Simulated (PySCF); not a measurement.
Ranking problems on computed properties.

Species are written as SMILES; each is one conformer at its optimised geometry, gas phase, non-relativistic unless stated; the electronic structure was computed with PySCF and density fitting.

The conformers computed, where there is a choice (atom-mapped SMILES and torsion angles):
- `[O:1]=[CH:2][SiH:3]1[CH2:4][SiH2:5][CH2:6]1`: O1–C2–Si3–C4 132°
- `[CH2:1]=[CH:2][P:3]([CH3:4])[CH2:5][S:6][CH3:7]`: C1–C2–P3–C4 151°, C2–P3–C5–S6 -167°, P3–C5–S6–C7 -64°
- `[CH3:1][CH2:2][CH2:3][C@@H:4]([CH3:5])[Cl:6]`: C1–C2–C3–C4 -177°, C2–C3–C4–C5 175°
- `[NH2:1][C:2](=[O:3])[CH2:4][CH2:5][CH2:6][Cl:7]`: N1–C2–C4–C5 171°, C2–C4–C5–C6 -69°, C4–C5–C6–Cl7 -63°, H–N1–C2–O3 1°, H–N1–C2–O3 179°
- `[CH3:1][CH2:2][CH:3]([Cl:4])[CH2:5][CH3:6]`: C1–C2–C3–Cl4 -64°, C2–C3–C5–C6 -175°

Question: Rank by HOMO energy, highest first (B3LYP/def2-SVPD at GFN2-xTB geometries).
A. `C#CN=C=S`
B. `O=C[SiH]1C[SiH2]C1`
C. `C=CP(C)CSC`
D. `CCC[C@@H](C)Cl`
E. `NC(=O)CCCCl`

Answer: C (-5.99 eV), B (-6.69 eV), A (-7.14 eV), E (-7.38 eV), D (-8.01 eV).

Q: By how much do the two ends of that ranking differ?

A: By 2.02 eV, between `C=CP(C)CSC` and `CCC[C@@H](C)Cl`.

Question: Rank by static isotropic polarisability, lowest first (B3LYP/def2-SVPD at GFN2-xTB geometries).
A. `O=C[SiH]1C[SiH2]C1`
B. `C=CP(C)CSC`
C. `ClCCCC(N)=O`
D. `CCC[C@@H](C)Cl`

Answer: C (74.3 au), D (77.2 au), A (90.8 au), B (112.2 au).

Question: Rank by dipole moment, highest first (B3LYP/def2-SVPD at GFN2-xTB geometries).
A. `CCC[C@@H](C)Cl`
B. `NC(=O)CCCCl`
C. `O=C[SiH]1C[SiH2]C1`
D. `C=CP(C)CSC`

Answer: B (3.01 D), C (2.79 D), A (2.09 D), D (1.14 D).

Question: Rank by lowest singlet excitation, lowest first (TDDFT B3LYP/def2-SVPD at GFN2-xTB geometries).
A. `NC(=O)CCCCl`
B. `O=C[SiH]1C[SiH2]C1`
C. `CP(C=C)CSC`
D. `[C@H](CCC)(C)Cl`
E. `C#CN=C=S`

Answer: B (3.11 eV), E (4.09 eV), C (4.61 eV), A (5.71 eV), D (7.22 eV).

Question: Rank by electronic spatial extent ⟨r²⟩ about the centre of nuclear charge, lowest first (B3LYP/def2-SVPD at GFN2-xTB geometries).
A. `CCC(Cl)CC`
B. `CCC[C@@H](C)Cl`
C. `C#CN=C=S`
D. `C=CP(C)CSC`
E. `O=C[SiH]1C[SiH2]C1`
F. `NC(=O)CCCCl`

Answer: C (688 bohr²), A (915 bohr²), B (1009 bohr²), E (1030 bohr²), F (1132 bohr²), D (1425 bohr²).

Question: Rank by lowest triplet excitation (Tamm–Dancoff), lowest first (TDA B3LYP/def2-SVPD at GFN2-xTB geometries).
A. `NC(=O)CCCCl`
B. `O=C[SiH]1C[SiH2]C1`
C. `CCC[C@@H](C)Cl`
D. `C#CN=C=S`
E. `C=CP(C)CSC`

Answer: B (2.46 eV), D (3.57 eV), E (4.12 eV), A (5.25 eV), C (6.61 eV).

Q: Give the two extremes of that set in kJ/mol.

A: `O=C[SiH]1C[SiH2]C1`: 237 kJ/mol; `CCC[C@@H](C)Cl`: 637 kJ/mol.

Run times: 6 timed runs behind this (TDDFT B3LYP/def2-SVPD; inputs of 6 to 18 atoms) took 7.2 to 52 s of wall time each (median 44 s), on one thread of Arm Neoverse N1 or Intel Xeon Platinum 8488C (where recorded). Some hosts were shared with other jobs, which can slow a run.
